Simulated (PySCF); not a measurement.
CH5GaN, charge +1, singlet, at a GFN2-xTB geometry (such geometries of metal compounds can be far from the true shape); PBE0/6-31G* (PySCF).

This input is right and runs as meant.

The PySCF input:
```python
from pyscf import gto, scf, dft

mol = gto.Mole()
mol.atom = '''
    Ga   -0.02078167   -0.04139309    0.01871991
    C    -0.32965711    1.59034736   -1.18372534
    H    -1.18371196    2.14260301   -0.78054048
    H    -0.53325475    1.22375778   -2.19427313
    H     0.58532729    2.19041600   -1.15293618
    N     0.45638313   -1.42157676    1.12474740
    H     0.54897475   -2.36245116    0.73536416
    H     0.01015732   -1.50218645    2.04118885
'''
mol.basis = '6-31g*'
mol.charge = 1
mol.verbose = 4
mol.build()

mf = dft.RKS(mol)
mf.xc = 'pbe0'
mf.kernel()
```

It converges to -2019.81131 Eh.

Edit:
```diff
+H    -1.18371196    2.14260301   -0.78054048
```

Q: What happens when this is run?

A: The line of atom 3 was pasted twice. The program stops before any SCF cycle: `RuntimeError: Electron number 49 and spin 0 are not consistent`.

Edit:
```diff
 mf = dft.RKS(mol)
-mf.xc = 'pbe0'
+mf.XC = 'pbe0'
 mf.kernel()
```

Q: What does the program do after this edit?

A: The functional was set on a name that is no attribute, so the default LDA ran. The run ends without an error, but with the wrong result: -2016.31062 Eh against -2019.81131 Eh for the correct input (3.50 Eh). Signs: functional in use LDA,VWN in place of pbe0.

Edit:
```diff
 mol.charge = 1
+mol.max_memory = 4
 mol.build()
```

Q: What happens when this is run?

A: max_memory was typed in GB, but PySCF reads MB. The program accepts it and gives the same energy as the correct input, -2019.81131 Eh, so here the slip does no harm.
